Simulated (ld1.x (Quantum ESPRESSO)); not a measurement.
# Scattering properties, ultrasoft potential for ytterbium

```json
{
  "Element": "ytterbium",
  "Generator": "ld1.x (Quantum ESPRESSO) 7.5",
  "Type": "ultrasoft",
  "Functional": "PBE",
  "Relativity": "scalar-relativistic",
  "Frozen core": "[Kr] 4d10",
  "Valence charge": "24",
  "Reference configuration": "4f14 5s2 5p6 5d0.5 6s1.5 6p0",
  "Partial waves": "5s (bound): rcut 1.80, rcutus 2.15 bohr; 6s (bound): rcut 1.80, rcutus 2.15 bohr; 5p (bound): rcut 1.95, rcutus 2.45 bohr; 6p (bound, empty): rcut 1.95, rcutus 2.45 bohr; 5d (bound): rcut 2.10, rcutus 2.90 bohr; 5d channel at 0.85 Ry: rcut 2.10, rcutus 2.90 bohr; 4f (bound): rcut 1.00, rcutus 1.15 bohr; 4f channel at 1.25 Ry: rcut 1.00, rcutus 1.15 bohr",
  "Local potential": "all-electron potential smoothed inside 1.40 bohr (lloc = -1)",
  "Core correction": "Bessel-smoothed model core inside 0.65 bohr",
  "Augmentation charge": "built from norm-conserving waves at rcut, not smoothed further"
}
```

The phase is arctan(r·u′/u) with u = r·R(r), unwrapped; energies in Ry, scanned from -6 to 5 Ry. A pole is an energy at which the radial function vanishes at the test radius. The pseudo phase is shifted by a multiple of π to meet the all-electron one at the reference energy, and phase errors are pseudo minus all-electron; the curves can meet again beyond the range given. Levels narrower than the energy grid can be missing from the lists of poles.

```tsv
channel	radius (bohr)	reference energy (Ry)	poles, all-electron	poles, pseudo	unbroken range about the reference energy with phases within 0.05 rad	phase error 1 Ry above the reference energy (rad)
s	3.14	-0.29	-4.01, 1.52	-4.02, 0.34, 3.31	not even at the reference energy	-1.798
p	3.14	-0.09	-1.94, 2.74	-2.71, -1.96, 0.39	not even at the reference energy	-1.358
d	3.14	-0.05	0.58, 4.94	0.56	not even at the reference energy	-0.005
f	3.14	-0.21	-0.19, 3.15	-0.22, 3.12	not even at the reference energy	-0.012
```

A Bessel basis up to 400 Ry misses an occupied level by 0.02 Ry, so cutoffs and ghosts were not judged. Its overlap operator is not positive definite in a basis up to 400 Ry (lowest eigenvalue s -0.11, p -0.48), so the file is unfit for use: the generalised eigenproblem breaks down once the basis is large enough, and its test numbers describe a broken file. The potential misses its own reference levels by up to 0.5 eV.

Phases in the p channel:

| E (Ry) | all-electron | pseudo |
| --- | --- | --- |
| -6.00 | 1.435 | 4.577 |
| -5.48 | 1.428 | 4.570 |
| -4.96 | 1.419 | 4.562 |
| -4.44 | 1.409 | 4.553 |
| -3.92 | 1.396 | 4.541 |
| -3.40 | 1.379 | 4.526 |
| -2.88 | 1.351 | 4.509 |
| -2.36 | 1.278 | 1.277 |
| -1.84 | -1.686 | -1.689 |
| -1.32 | -1.812 | -1.794 |
| -0.80 | -1.895 | -1.854 |
| -0.28 | -2.041 | -1.941 |
| 0.24 | -2.461 | -2.319 |
| 0.76 | -3.752 | -5.271 |
| 1.28 | -4.386 | -5.867 |
| 1.80 | -4.574 | -6.881 |
| 2.32 | -4.664 | -7.385 |
| 2.84 | -4.723 | -7.578 |
| 3.36 | -4.772 | -7.675 |
| 3.88 | -4.822 | -7.734 |
| 4.40 | -4.888 | -7.773 |
| 4.92 | -5.005 | -7.802 |

The calculation behind this took 3.8 s on one thread (processor not recorded).
